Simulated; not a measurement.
`COB(Br)C(C)C` + H–F → `COB(F)Br` + `CCC`  (ligand exchange at a B–C bond)

Calculated with an electronic-structure code (gas phase, PBE0-D4/def2-TZVP geometries, no zero-point term in ΔE). CCSD(T)/CBS is the MP2 limit (def2-TZVPP, def2-QZVPP) plus CCSD(T) − MP2 in def2-TZVPP, frozen cores. This one scheme is used for every species. Functionals use def2-TZVPP. For Br outer-core shells are correlated without core-valence functions, which leaves a few kJ/mol of doubt a bond. Scalar relativity is left out up to krypton. One conformer a species, not always the lowest.

CCSD(T)/CBS gives -1.38 eV.

Question: Another level gave -1.54 eV. Which?
A. revPBE/def2-TZVPP
B. CCSD/def2-TZVPP
C. CAM-B3LYP/def2-TZVPP
D. r2SCAN0-D4/def2-TZVPP

Answer: D. r2SCAN0-D4 -1.54, CAM-B3LYP -1.69, CCSD/def2-TZVPP -1.48, revPBE -1.61 eV.

Largest T1 diagnostic among the species: 0.011.

The D4 term adds +0.18 eV with B3LYP and +0.11 eV with PBE0; it sums over pairs of atoms, weighted by their polarisabilities, and B3LYP, whose exchange is more repulsive, gets the larger term. In def2-TZVPP, CCSD(T) changes the Hartree–Fock value by +0.41 eV (the triples alone add +0.06 eV) and MP2 changes it by +0.47 eV. Leaving LDA and LC-ωPBE aside and taking each functional with its dispersion term where it has one, the values, not all of them listed here, spread over 0.22 eV, from B97M-V to revPBE-D4. LDA lies +0.10 eV from PBE without D4.

B3LYP here is the variant with VWN-RPA as its local correlation; programs differ in this.

CCSD(T)/CBS has its own doubt, a few kJ/mol and more with outer-core shells, so smaller differences from it don't rank the levels.

Wall-clock times of runs on species here (2 to 11 atoms): CCSD(T)/def2-QZVPP single point, 0.75 s on 2 threads; PBE0-D4/def2-TZVP vibrational analysis (3 runs), 1.2 s to 1.8 min each on 2 to 4 threads. The processor was Arm Neoverse V1 (where recorded). Some hosts were shared, so the times are rough. The program was a development build.
